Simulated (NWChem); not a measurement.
```json
[
 {"": "A", "SMILES": "[OH][Sb]([OH])[F]", "formula": "SbH2O2F", "geometry optimised at": "PBE0/def2-SVP"},
 {"": "B", "SMILES": "[F][Be][NH2]", "formula": "BeNH2F", "geometry optimised at": "PBE0-D3(BJ)/def2-TZVP"},
 {"": "C", "SMILES": "OB1COC1", "formula": "C2H5BO2", "geometry optimised at": "PBE0/def2-SVP"},
 {"": "D", "SMILES": "[F][In]([F])[Cl]", "formula": "InClF2", "geometry optimised at": "PBE0/def2-SVP"}
]
```

Q: Rank by dipole moment, lowest first, as NWChem gives it at PBE/def2-SVP; def2 core potentials past Kr. Flexible species stand in one conformer each, which need not be the lowest.

A: A (0.54 D), D (0.82 D), B (2.26 D), C (2.70 D)
